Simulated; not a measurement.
```yaml
crystal:
  periodic: [false, false, false]
  atoms:
    - {symbol: Mg, position_ang: [-3.082312, -1.353692, -0.592337]}
    - {symbol: Mg, position_ang: [0.423135, -0.502425, 1.989723]}
    - {symbol: Mg, position_ang: [3.111290, 0.775844, -0.312946]}
    - {symbol: S, position_ang: [0.248555, 1.810214, 1.123240]}
    - {symbol: S, position_ang: [-0.898250, 1.334368, -0.609764]}
    - {symbol: S, position_ang: [0.133399, -0.245188, -1.523266]}
    - {symbol: S, position_ang: [0.064183, -1.819111, -0.074650]}
basis:
  gaussian: {orbitals: def2-TZVPD, initial_orbitals: start.molden}
total_charge: -1
magnetization: {spin_polarized: true, initial_magnetization: 1}
hamiltonian: {xc: {name: wB97X-V}}
scf: {omitted_lower_state_checks: [starts]}
output: {orbitals: {seedname: orbitals}}
```

The file start.molden holds the orbitals of an earlier run on this structure, at another level or in another basis.

```sh
$ dft run in.yaml --threads 4 --pin off --events-out ev --progress --plain --max-ram 4787MiB
```

(1) Does this run fit into the memory that it is given?

## Answers

(1) No. It has 289 basis functions, and the program plans for 6 GiB where 5 GiB are given.

The wB97X-V/def2-TZVPD single point behind this (7 atoms in its input) lasted 4 s of wall time on 4 threads of Arm Neoverse V2. The host was shared, and the program was a development build.
